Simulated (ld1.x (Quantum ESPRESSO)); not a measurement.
**Pseudopotential generation for protactinium: TM, PBEsol, scalar-relativistic.**

protactinium, norm-conserving Troullier–Martins (Kleinman–Bylander form), made with ld1.x (Quantum ESPRESSO) 7.5 (PBEsol, scalar-relativistic). Core [Xe] 4f14 5d10, reference 5f2 6s2 6p6 6d1 7s1 7p0 (charge +1). Waves: 6s (bound): rc 2.15 bohr; 6p (bound): rc 1.85 bohr; 5f (bound): rc 1.75 bohr; 6d (bound): rc 4.20 bohr. Local part: the d channel. Core correction: Bessel-smoothed model core, default radius (core density twice the valence density).

Occupied shells without a wave of their own: 7s. They enter only through the test configuration that unscreens the potential, and ld1.x also counts them in the model core charge.

Problem. Does the generator finish with these settings?

Solution. Yes, a potential is produced.

Problem. Estimate the cutoffs (Ry, on a coarse ladder) from which the occupation-weighted sum of valence levels, in a spherical-Bessel basis at the reference potential, stays within 10 and 1 mRy of its value at 400 Ry.

Solution. 80 Ry and 100 Ry.

Problem. What does a ghost test show?

Solution. No extra level below or beside the all-electron valence levels (s, p, f, d tested).

Problem. Which valence shell sets the plane-wave cutoff?

Solution. 5f: its level needs 90 Ry to come within 1 mRy, against 45 Ry for 6p.

Its largest configuration-test error is -2362 meV (5f2 6s2 6p6 6d0 7s0 7p0), which is poor. 2 of 7 tests not solved or not reliable. Not counted: 5f2 6s2 6p6 6d1 7s2 7p0 (solver errors, printed error -1179 eV); 5f2 6s2 6p6 6d2 7s1 7p0 (solver errors, printed error -1156 eV).

ld1.x takes every shell without a wave as core, so the model core holds the 7s electrons as well and exchange and correlation see them twice. This cancels in the reference configuration, but the file is broken for other ones, and its errors say nothing about a proper core correction.

The calculation behind this took 5 s of wall time on one thread (processor not recorded).
